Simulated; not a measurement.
Harmonic frequencies (cm⁻¹) at PBE0-D4/def2-TZVP from the program: 50, 85, 166, 281, 299, 342, 417, 446, 489, 594, 614, 697, 716, 749, 895, 932, 973, 991, 1188, 2186, 2197, 2198, 2209, 3555.

Q: Which molecule is it?
A. `N1[SiH2][S][Zn][SiH2]1`
B. `[SiH3]B[S][GaH2]`
C. `S[Si]1([ZnH])N[SiH2]1`
D. `CC1(Cl)C=C1`

A: A.

Wall-clock times of runs on species here: PBE0-D4/def2-TZVP vibrational analysis (4 runs), 2.2 to 3.3 min each. They ran on 4 threads of various AMD EPYC, Arm Neoverse and Intel Xeon processors. Shared hosts; development build.
